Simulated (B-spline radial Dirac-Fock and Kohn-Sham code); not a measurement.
## Ionisation of each subshell: Db⁷⁹⁺

System: the Db⁷⁹⁺ ion, [Ar] 3d8 (predicted ground configuration); nuclear rms radius 5.9599 fm (A = 268).

Input file task.json (cfg lists n, l and occupation; rrms is the nuclear radius in fm):

```json
{"items": [{
  "Z": 105,
  "q": 79,
  "cfg": [[1, 0, 2], [2, 0, 2], [2, 1, 6], [3, 0, 2], [3, 1, 6], [3, 2, 8]],
  "A": 268,
  "rrms": 5.9599,
  "do": ["binding"]
}]}
```

Launch: `python xray_run.py task.json out`

Model: Dirac-Fock (average of configuration) total-energy differences with a finite nucleus, the Breit interaction including its frequency dependence, and self-energy and vacuum-polarisation corrections. Program: a radial finite-basis atomic code. Correlation energy is missing from these numbers. Energies are counted from the vacuum level.

All terms are in eV, carry their sign (relaxation lowers the binding energy) and add up to the binding energy; ⟨r⟩ is the mean radius of the orbital in the initial state.

```csv
subshell,−ε (Koopmans),relaxation,Breit,self-energy,vacuum polarisation,binding energy,⟨r⟩ (bohr)
K,168281.0,-62.24,-765.99,-601.51,186.34,167037.6,0.011
L1,38210.3,-20.11,-104.05,-110.03,33.78,38009.9,0.045
L2,37247.3,-25.78,-172.02,-19.09,6.69,37037.1,0.036
L3,29608.1,-18.29,-80.17,-10.84,-0.76,29498.1,0.048
M1,14162.2,-3.11,-24.97,-27.42,8.58,14115.3,0.116
M2,13740.7,-4.02,-40.32,-5.86,1.97,13692.4,0.108
M3,11792.4,-2.56,-18.36,-3.65,-0.20,11767.7,0.128
"M4,5",10991.1,-3.52,-13.91,0.39,-0.21,10973.8,0.114
```

For the deepest level, K (1s), the Breit terms make up -0.459 % of the binding energy, QED -0.249 % and orbital relaxation -0.037 %.

Going to the tabulated ground configuration of the next ion removes an electron from M4,5 (3d), computed at 10973.8 eV. NIST lists 10820 ± 140 eV as the ionisation energy of this species (theoretical), -153.85 eV from the computed value. Where a p, d or f shell is open in either ion the computed value averages over both j values and all terms, while the table refers to the lowest levels; that difference holds spin-orbit splitting (largest in heavy or highly charged ions), term energies where several electrons share open shells, and correlation, and it can reach 10 % or more.
